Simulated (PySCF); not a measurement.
Ligand exchange on a metal centre used in film growth or etching (Zr Cl-CH3). All species are isolated molecules in the gas phase. One relaxed conformer stands for each flexible species; it need not be the lowest.

Calculation: PySCF 2.14.0 with B3LYP-D3(BJ)/def2-TZVP // BP86-D3(BJ)/def2-SVP. B3LYP has the VWN-RPA correlation part, as in Gaussian. 

| species | charge on the central atom (Mulliken) (e) | mean distance from the central atom to its bonded neighbours (Å) | LUMO (eV) | HOMO (eV) |
|---|---|---|---|---|
| 0 of 4 Cl replaced by CH3 ([Zr(Cl)4]) | 1.32 | 2.335 | -2.98 | -9.43 |
| 2 of 4 Cl replaced by CH3 | 1.34 | 2.278 | -2.18 | -7.97 |
| 3 of 4 Cl replaced by CH3 | … | … | … | -7.58 |
| 4 of 4 Cl replaced by CH3 ([Zr(CH3)4]) | 1.51 | 2.223 | … | -7.18 |

### Question
What belongs in the gaps?

### Answer

- 3 of 4 Cl replaced by CH3, charge on the central atom (Mulliken) (e): 1.42
- 3 of 4 Cl replaced by CH3, mean distance from the central atom to its bonded neighbours (Å): 2.252
- 3 of 4 Cl replaced by CH3, LUMO (eV): -1.76
- 4 of 4 Cl replaced by CH3 ([Zr(CH3)4]), LUMO (eV): -1.03
